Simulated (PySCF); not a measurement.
# [Ce(C4H4)H2]−: from a saddle point downhill

PySCF 2.14.0, RKS PBE0, Ce lcecp-1-SVP with ECP47, C def2-SVP, H def2-SVP; non-relativistic Hamiltonian with scalar-relativistic core potentials where named; density fitting; no spin-orbit coupling. Relaxed within the symmetry of its start, the geometry (C2v) is

```xyz
11

Ce    0.0000    0.0000   -0.6394
C     0.7292    0.7226    1.7792
C    -0.7292    0.7226    1.7792
C    -0.7292   -0.7226    1.7792
C     0.7292   -0.7226    1.7792
H     1.5016    1.4853    1.8995
H    -1.5016    1.4853    1.8995
H    -1.5016   -1.4853    1.8995
H     1.5016   -1.4853    1.8995
H     1.9861    0.0000   -1.7860
H    -1.9861    0.0000   -1.7860
```

and its lowest harmonic modes are -210, -90, -80, 247, 301, 304 cm⁻¹ (negative: unstable). It was moved along the lowest mode and relaxed again, within the group Cs that the move left.

Problem. Where does it end, and how much lower?

Solution. In Cs, 0.053 eV lower, after 13 steps:
```xyz
11

Ce   -0.1580    0.0000   -0.6595
C     0.7592    0.7052    1.8435
C    -0.6982    0.7457    1.7064
C    -0.6982   -0.7457    1.7064
C     0.7592   -0.7052    1.8435
H     1.5537    1.4576    1.7782
H    -1.4399    1.4447    2.1063
H    -1.4399   -1.4447    2.1063
H     1.5537   -1.4576    1.7782
H     1.9501    0.0000   -1.3986
H    -1.7673    0.0000   -2.3070
```

Problem. How do the contacts change?

Solution. 
| contact | saddle (Å) | end (Å) |
| --- | --- | --- |
| Ce1–C2 (C4H4) | 2.628 | 2.758 |
| Ce1–H10 (H) | 2.293 | 2.234 |
| Ce1–H11 (H) | 2.293 | 2.303 |
| Ce1–C3 (C4H4) | 2.628 | 2.539 |


Problem. Is the end a minimum?

Solution. Yes; lowest modes 80, 149, 200, 250, 313, 344 cm⁻¹.

An lcecp potential fixes the number of 4f electrons, so in runs with it no electron can move into or out of that shell.

State: singlet in the valence, with the 4f electrons in the core potential.

Time and hardware: 4 timed runs behind this (inputs of 11 atoms) needed 62 s to 3.6 min of wall time each, on 2 threads of Arm Neoverse V1. The hosts were shared with other jobs.
